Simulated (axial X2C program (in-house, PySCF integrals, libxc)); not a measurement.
## Spin–orbit effects down a group: molecules with K (ions), PBE0

Computed with an in-house relativistic program for diatomic molecules, spin-free (one-electron X2C) or two-component (2c: spin–orbit coupling with atomic mean-field Coulomb and Gaunt terms, which also bring small scalar terms), in Dyall basis sets with cores contracted in-house; open shells are unrestricted.

Basis sets: At dyall-cv3z, Br dyall-cv3z, Cl dyall-av3z, I dyall-cv3z, K dyall-cv3z.

| molecule | spin-free state | Re (Å) | ωe (cm⁻¹) | De (eV) | 2c state | Re 2c (Å) | ωe 2c (cm⁻¹) | De 2c (eV) |
| --- | --- | --- | --- | --- | --- | --- | --- | --- |
| KCl⁺ | M_S = 1/2, Λ = 1 | 3.250 | 99.2 | 0.12 | Ω = 3/2 | 3.250 | 99.3 | 0.15 |
| KBr⁺ | M_S = 1/2, Λ = 1 | 3.363 | 88.0 | 0.19 | Ω = 3/2 | 3.364 | 88.1 | 0.24 |
| KI⁺ | M_S = 1/2, Λ = 1 | 3.547 | 84.8 | 0.25 | Ω = 3/2 | 3.550 | 84.9 | 0.30 |
| KAt⁺ | M_S = 1/2, Λ = 1 | 3.615 | 81.6 | 0.29 | Ω = 3/2 | 3.637 | 80.8 | 0.34 |

Fragments in 2c: K+ + Cl, Br + K+, I + K+, At + K+. Each entry is the lowest single determinant of a limited PBE0 search at one distance. De goes to single-determinant-based atoms at the same level (for ions the charge split of lowest energy) and is withheld (n/a) where an atom does not fit its ground term or J level. Main or longest-lived isotopes. One determinant is a doubtful description, or other states lie close, for KCl⁺, KBr⁺, KI⁺, KAt⁺; these need not be ground states, and all values refer to the states named. Some light 2c atoms are not at their ground J level, so De misses part of their lowering (0.04 eV or less). The functionals have no current term, which raises determinants with orbital currents. Where the atoms have a lower orbital projection than the molecule, De at mean-field level may be about a tenth of an eV too small.

Time and hardware: 8 timed runs behind this (inputs of 2 atoms) took 2.4 to 13 s of wall time each (median 6.4 s), on one thread of Arm Neoverse V1 (where recorded). Some hosts were shared, so the times are rough.
